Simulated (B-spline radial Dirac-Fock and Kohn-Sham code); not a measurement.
# Magnetic form factor of the 5f shell of Pa⁴⁺

System: protactinium as Pa⁴⁺ in the configuration 1s2 2s2 2p6 3s2 3p6 3d10 4s2 4p6 4d10 4f14 5s2 5p6 5d10 5f1 6s2 6p6, inside a Watson sphere of charge -4 and radius 2.7 Å (a model of the Madelung potential; inside it an electron's potential energy is raised by 21.3 eV).

The run's input, task.json:

```json
{"items": [{
  "Z": 91,
  "q": 4,
  "cfg": [[1, 0, 2], [2, 0, 2], [2, 1, 6], [3, 0, 2], [3, 1, 6], [3, 2, 10], [4, 0, 2], [4, 1, 6], [4, 2, 10], [4, 3, 14], [5, 0, 2], [5, 1, 6], [5, 2, 10], [5, 3, 1], [6, 0, 2], [6, 1, 6]],
  "A": 231,
  "rrms": 5.6995,
  "watson": [-4, 2.7],
  "do": ["scatter"],
  "s": [0.0, 0.05, 0.1, 0.15, 0.2, 0.25, 0.3, 0.35, 0.4, 0.45, 0.5, 0.6, 0.7, 0.8, 0.9, 1.0, 1.1, 1.2, 1.4, 1.6, 1.8, 2.0, 2.5, 3.0, 3.5, 4.0, 5.0, 6.0],
  "pz": [0, 0.1, 0.2, 0.3, 0.4, 0.5, 0.6, 0.8, 1.0, 1.2, 1.4, 1.6, 1.8, 2.0, 2.5, 3.0, 4.0, 5.0, 7.0, 10.0, 15.0, 20.0, 30.0, 40.0, 60.0, 100.0],
  "hv_scatter": [2000, 8047.8, 10000, 17479.3, 20000, 30000, 200000, 1000000]
}]}
```

Command: `python xray_run.py task.json out`

Level of theory: Dirac-Fock densities; a radial atomic solver. ⟨j_K⟩ is the integral of the 5f radial density with the spherical Bessel function j_K(4πsr), s = sin θ/λ.

Hund's rules give S = 1/2, L = 3, J = 5/2 for 5f1, so g = 0.857, and the dipole approximation is F = ⟨j0⟩ + C₂⟨j2⟩ with C₂ = (2 − g)/g = 1.333.

| s (Å⁻¹) | ⟨j0⟩ | ⟨j2⟩ | ⟨j4⟩ | ⟨j6⟩ | F (dipole) |
| --- | --- | --- | --- | --- | --- |
| 0 | 1.0000 | 0.0000 | 0.0000 | 0.0000 | 1.0000 |
| 0.05 | 0.9598 | 0.0159 | 0.0001 | 0.0000 | 0.9810 |
| 0.1 | 0.8494 | 0.0580 | 0.0016 | 0.0000 | 0.9267 |
| 0.15 | 0.6945 | 0.1120 | 0.0071 | 0.0003 | 0.8439 |
| 0.2 | 0.5256 | 0.1627 | 0.0182 | 0.0014 | 0.7426 |
| 0.25 | 0.3677 | 0.1991 | 0.0343 | 0.0041 | 0.6331 |
| 0.3 | 0.2355 | 0.2168 | 0.0533 | 0.0088 | 0.5245 |
| 0.35 | 0.1344 | 0.2170 | 0.0721 | 0.0157 | 0.4237 |
| 0.4 | 0.0631 | 0.2036 | 0.0883 | 0.0240 | 0.3346 |
| 0.45 | 0.0169 | 0.1815 | 0.1003 | 0.0331 | 0.2589 |
| 0.5 | -0.0098 | 0.1549 | 0.1075 | 0.0421 | 0.1967 |
| 0.6 | -0.0258 | 0.1008 | 0.1087 | 0.0571 | 0.1085 |
| 0.7 | -0.0175 | 0.0563 | 0.0971 | 0.0658 | 0.0576 |
| 0.8 | -0.0029 | 0.0257 | 0.0793 | 0.0680 | 0.0313 |
| 0.9 | 0.0097 | 0.0074 | 0.0601 | 0.0650 | 0.0196 |
| 1 | 0.0179 | -0.0015 | 0.0426 | 0.0584 | 0.0159 |
| 1.1 | 0.0218 | -0.0044 | 0.0281 | 0.0501 | 0.0159 |
| 1.2 | 0.0222 | -0.0038 | 0.0169 | 0.0411 | 0.0172 |
| 1.4 | 0.0175 | 0.0016 | 0.0038 | 0.0248 | 0.0196 |
| 1.6 | 0.0106 | 0.0068 | -0.0009 | 0.0127 | 0.0196 |

Radial moments of the shell: ⟨r²⟩ = 2.232, ⟨r⁴⟩ = 9.118, ⟨r⁶⟩ = 62.29 in powers of bohr.

Values without a named source are computed, but for edge energies of neutral atoms, which are taken from tables.
